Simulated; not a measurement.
Relaxation path of Ga2H2Cl4, started with one terminal H on each Ga and no bridging atoms (as drawn: bonds 4 Cl–Ga, 1 Ga–Ga, 2 Ga–H) (torsions set: Cl4-Ga1-Ga2-Cl7 = 60 deg). Calculation: PBE0/def2-TZVP, restricted as run.

```xyz
8

Ga     1.3727    -0.4282    -0.0166
Ga    -1.3885     0.4144    -0.0026
H     -0.6551    -0.1108    -1.3094
Cl     2.2318     0.0487     1.8059
Cl     2.2495     0.0362    -1.8346
H      0.1908    -1.4798    -0.0245
Cl    -1.4865     2.4589     0.3003
Cl    -2.5149    -0.9393     1.0814
```
Charge 0, spin multiplicity 1.

Energy above the end point at the optimiser's evaluations (trial steps that it rejected included):

```
evaluation | kcal/mol
        1 | ############################## 35.28
        4 | ############## 16.90
        7 | ############# 15.46
       10 | ############# 14.93
       13 | ############ 14.54
       16 | ############ 14.07
       20 | ######### 10.97
       23 | ####### 8.74
       26 | ### 3.20
       29 |  0.18
       32 |  0.01
       35 |  0.00
```

Distances along the way (Å):

```
evaluation  Ga1–H3  Ga2–Cl4
----------  ------  -------
1             2.43     4.06
7             3.54     5.19
14            3.38     4.44
21            3.05     2.52
28            1.77     2.33
35            1.77     2.32
```

Outcome: it rearranges (formed Ga1–H3, Ga2–Cl4); minimum (C1) with one H bridge and one Cl bridge. Another start of this set ends 8.07 kcal/mol lower at this level (two Cl bridges, terminal H: bonds 6 Cl–Ga, 2 Ga–H; C2v).
